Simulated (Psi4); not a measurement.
CH3BO, charge -1, doublet, at a GFN2-xTB geometry (a state made from the parent by changing its charge; the spin is typed, not shown lowest) (a gas-phase anion, which may not be bound at this level). Base run: B3LYP/def2-SV(P) in Psi4.

Geometry (Å):
```xyz
6

B     -1.2317    -0.1436    -0.4483
H     -1.7568    -0.5471     0.5801
H     -1.6146     0.9834    -0.7142
H     -1.4775    -0.8910    -1.3815
O      1.1090     0.1421     0.6774
C      0.3559     0.0060    -0.2771
```
Charge -1, spin multiplicity 2.
Orbitals are unrestricted.
All else is at Psi4's defaults (density fitting).
Base energy -139.85387 Eh.

The base run was repeated with changes; each row names its change, and settings that it needs were set with it.

| change | ΔE vs base (mEh) | SCF cycles | grid points | basis functions |
|---|---|---|---|---|
| base | 0.000 | 9 | 130488 | 48 |
| damping_percentage = 20 | -0.015 | 13 | 130488 | 48 |
| guess = sap | 0.000 | 11 | 130488 | 48 |
| puream = true | 0.000 | 9 | 130488 | 48 |
| dft_spherical_points = 194 | -0.004 | 9 | 83834 | 48 |
| dft_radial_scheme = multiexp | -0.002 | 9 | 135317 | 48 |
| scf_type = disk_df | 0.000 | 9 | 130488 | 48 |
| dft_nuclear_scheme = becke | -0.001 | 9 | 129437 | 48 |
| dft_radial_points = 35 | -0.005 | 9 | 62083 | 48 |
| dft_radial_points = 50 | 0.000 | 9 | 88329 | 48 |
| scf_type = direct | 0.042 | 11 | 130488 | 48 |
| df_basis_scf = cc-pvqz-jkfit | 0.015 | 9 | 130488 | 48 |
| scf_type = dfdirj+link | -0.033 | 9 | 130488 | 48 |

Open shells are given as the SCF converged; they aren't shown to be the lowest states, and a large step between rows can be another state.

A gas-phase anion may not be bound at this level; its values then depend on the basis.
